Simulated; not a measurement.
Results of a calculation; reference values are marked as such.
Species: Rh24+. Configuration: [Ne] 3p6 3d3 4d2 (not the ground configuration).

Level of theory: scalar-relativistic Kohn-Sham, B86b exchange with PBE correlation, spin-unpolarised, spherical densities, finite nucleus; Fermi nuclear charge, rms radius 4.4945 fm (a radial shooting solver on a logarithmic mesh with Libxc functionals).

Energy parts (eV):
| part | energy |
|---|---|
| total | -118956.199 |
| kinetic | 123511.935 |
| electron-nucleus | -265169.919 |
| Hartree | 25491.431 |
| exchange-correlation | -2789.647 |

Orbitals (lengths in bohr, moments of r in powers of bohr; r(max) is where P^2 peaks):
orbital  occ.  eigenvalue (eV)      <r>   r(max)
1s          2        -24113.96  0.03262  0.02117
2s          2        -4381.811   0.1409   0.1194
2p          6        -4041.988   0.1227  0.09543
3s          0        -1477.351   0.3593   0.3342
3p          6        -1366.739   0.3516   0.3237
3d          3        -1209.821   0.3166   0.2636
4p          0        -669.2396   0.7191   0.7114
4d          2        -608.6709   0.7085   0.6948

The highest occupied level is 4d at -608.67 eV. The configuration is held as typed, so some empty levels lie below it. The density falls to 0.001 e/bohr^3 at r = 1.55 bohr. The electron density at the nucleus is 1.214e+05 e/bohr^3 (large components only).

Cost: the run behind this took 0.11 s of wall time on one thread (processor not recorded).
